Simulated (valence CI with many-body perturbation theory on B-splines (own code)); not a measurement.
Lv⁴²⁺: key properties

Level of theory: relativistic CI+MBPT: six valence electrons over a frozen Dirac-Fock core [Xe] 4f14, radial functions for each j: 7 s, 7 p, 8 d, 6 f, 4 g, 1 h, with the one-electron correlation potential Σ1, the two-electron term Σ2, the three-electron term Σ3, Breit, model QED; selected CI, second order for the rest, scaled by the run's own slope (own B-spline code, finite nucleus).

The last digits are not significant, and no measured levels were compared; by estimate large intervals hold to a few tenths of a per cent, small ones and those within an open d or f shell to about a per cent. Among the levels kept, up to 540 cm⁻¹ of a level comes from second order outside the variational space, and about a tenth of that is noise between levels of different J, which matters for small intervals. The list stops below the first excitations out of the core. Only levels of the ground parity were solved; by the run's estimate the other parity begins above the list, which can be wrong where configurations are misplaced. The start configuration was taken from a lighter ion of the sequence.

Levels are named by their leading jj configuration (3d3/2^4 stands for four electrons in 3d with j = 3/2), which in mixed levels can hold well under half, so a name can repeat and another be missing.

Rates and lifetimes use the calculated energies. Strong lines usually hold to 10 to 20 %, long lifetimes can be off by a factor of two.

(1) What is the ground level?

(2) What is the ionisation energy?

(3) How well does LS coupling describe the low levels?

(4) Name the longest-lived excited levels whose lifetime is computed, and their main decay.

Answers

(1) (5d3/2^4 5d5/2^2) J=4, composition 42 % 5d6 3F + 24 % 5d6 5D + 16 % 5d6 1G, g = 1.218.

(2) 1605.8 eV.

(3) Among the lowest 20 levels the leading LS term, summed over configurations, holds 51 % on average. For single configurations the figures are 51 % in LS and 99 % in jj coupling. Terms mix most in the J = 2 level at 458430 cm⁻¹, where the leading one holds 30 %.

(4) (5d3/2^4 5d5/2^2) J=2 at 20452 cm⁻¹ lives 183 s, mostly by E2 to (5d3/2^4 5d5/2^2) J=4; (5d3/2^4 5d5/2^2) J=0 at 74115 cm⁻¹ lives 378 ms, mostly by E2 to (5d3/2^4 5d5/2^2) J=2.

Timing: the calculation behind this took 38 min of wall time on one thread of Intel Xeon at 2.3 GHz. The host was shared, so the time is rough.
